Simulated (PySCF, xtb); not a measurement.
Ga(H)2(Me)(OH2) (CH7GaO), SMILES O.[CH3][GaH2] (of its parts, which are bonded in the computed structure), neutral, multiplicity 1.

Harmonic wavenumbers (cm⁻¹) from GFN2-xTB run with xtb at its own minimum, in rising order: 72, 86, 118, 185, 243, 282, 330, 464, 524, 553, 641, 661, 747, 1300, 1428, 1454, 1463, 1607, 1644, 2921, 2930, 2943, 3519, 3524.

Task: What does ωB97X-D3(BJ)/def2-SVP in PySCF 2.14.0 give at its own minimum? (Estimate from the structure and the level; the computed values follow.)

Result: 75, 81, 129, 277, 339, 430, 436, 580, 637, 646, 767, 778, 781, 1241, 1445, 1447, 1617, 1909, 1932, 3059, 3153, 3166, 3840, 3933. Paired by order, the mean absolute difference is 133 cm⁻¹ and the zero-point energies are 42.4 and 46.7 kcal/mol.
